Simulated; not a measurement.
The numbers below are computed, except where a source is named.
Polarisability of the polonium ion Po4+, [Hg], at imaginary frequency. Level of theory: scalar-relativistic Kohn-Sham, LB94 model potential, spin-polarised, spherical densities, finite nucleus; Fermi nuclear charge, rms radius 5.5628 fm (a radial shooting solver on a logarithmic mesh with Libxc functionals). Response by self-consistent Sternheimer equations with the Hartree and adiabatic LDA kernel, the relativistic mass of each level held fixed and spin-orbit coupling left out.

w (hartree),alpha1(iw) (bohr^3),alpha2(iw) (bohr^5)
0.00266,6.784,14.62
0.0143,6.781,14.62
0.0360,6.770,14.61
0.0697,6.732,14.58
0.118,6.638,14.50
0.186,6.439,14.32
0.280,6.069,13.97
0.413,5.465,13.30
0.605,4.630,12.09
0.892,3.663,10.18
1.35,2.691,7.620
2.12,1.778,4.892
3.59,0.9695,2.575
6.94,0.3848,0.9775
17.5,0.09545,0.1955

Static values: alpha1 = 6.784 bohr^3 (1.005 angstrom^3; uncoupled 12.71), alpha2 = 14.62 bohr^5, alpha3 = 77.41 bohr^7.

Time and hardware: the calculation behind this needed 3 s of wall time on one thread (processor not recorded).
